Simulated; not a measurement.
Reactions of CH₈BGaSi (`[BH2][GaH][SiH2]C`).

Gas-phase electronic energies from the program, PBE0-D4/def2-TZVP geometries. CBS: MP2 limit from def2 TZ/QZ plus the TZ coupled-cluster correction, frozen cores. This one scheme is used for every species, atoms too. Functionals use def2-TZVPP. No spin–orbit coupling; open shells (•) take unrestricted orbitals. Spin–orbit coupling would lower the free atoms: a little for B, C, Si; clearly for Ga. Bonds to Br, Ga are less sure, by a few kJ/mol each and by 10 to 20 or more in all where they break to atoms, as the def2 sets lack core-valence functions. Scalar relativity is left out up to krypton. Each species was taken in one conformer, which may not be the lowest.

```
                                                                              reaction  ωB97M-V (kJ/mol)  r2SCAN-D4 (kJ/mol)  B2PLYP (kJ/mol)
                              `[BH2][GaH][SiH2]C` + H₂O → `[BH2][GaH][OH]` + `C[SiH3]`               -52                 -48              -60
                                      `[BH2][GaH][SiH2]C` → B• + C• + Ga• + 8 H• + Si•              3702                3723             3656
`[BH2][GaH][SiH2]C` + `[SiH3][AlH][Br]` → `[CH3][Al]([SiH3])[Br]` + `[BH2][GaH][SiH3]`               -14                 -15              -15
                    `[BH2][GaH][SiH2]C` + `N[SiH3]` → `C[SiH2]N[SiH3]` + `[BH2][GaH2]`               -47                 -38              -43
                            `[BH2][GaH][SiH2]C` + `OCF` → `C[SiH2][GaH][CH](O)F` + BH₃                22                  32               26
                                `[BH2][GaH][SiH2]C` + CH₄ → `C[SiH2]C` + `[BH2][GaH2]`                19                  28               24
                         `[BH2][GaH][SiH2]C` + `CCF` → `[BH2][GaH][CH2]CF` + `C[SiH3]`                19                  27               23
                                      `[BH2][GaH][SiH2]C` + H₂ → `C[SiH2][GaH2]` + BH₃               -26                 -14              -28
                      `[BH2][GaH][SiH2]C` + `OB(O)O` → `C[SiH2]OB(O)O` + `[BH2][GaH2]`               -85                 -76              -83
                          `[BH2][GaH][SiH2]C` + `CC(N)O` → `BNC(C)O` + `C[SiH2][GaH2]`              -168                -162             -167
```

(1) Give the CCSD(T)/CBS values in the same order. (An estimate is asked.)

Largest T1 diagnostic: 0.015, for `[BH2][GaH][OH]`.

Results:

(1) The calculation gave: -48, 3701, -13, -42, 27, 26, 22, -19, -79, -159 kJ/mol.

Wall times of runs on species here (2 to 14 atoms): PBE0-D4/def2-TZVPP single point (23 runs), 0.05 to 4.5 s each on 2 to 4 threads, plus one NVIDIA H100 GPU for 2 of the runs; B97M-V/def2-TZVPP single point (18 runs), 0.15 to 16 s each on 2 to 4 threads, plus one NVIDIA H100 GPU for one of the runs; CCSD(T)/def2-TZVPP single point (23 runs), 0.1 s to 6.6 min each on 2 to 4 threads, plus one NVIDIA H100 GPU for 3 of the runs; PBE0-D4/def2-TZVP vibrational analysis (18 runs), 0.15 s to 3 min each on 2 to 4 threads, plus one NVIDIA H100 GPU for one of the runs. They ran on various AMD EPYC, Arm Neoverse and Intel Xeon processors (where recorded). Some hosts and some GPUs were shared, so the times are rough. The program was a development build.
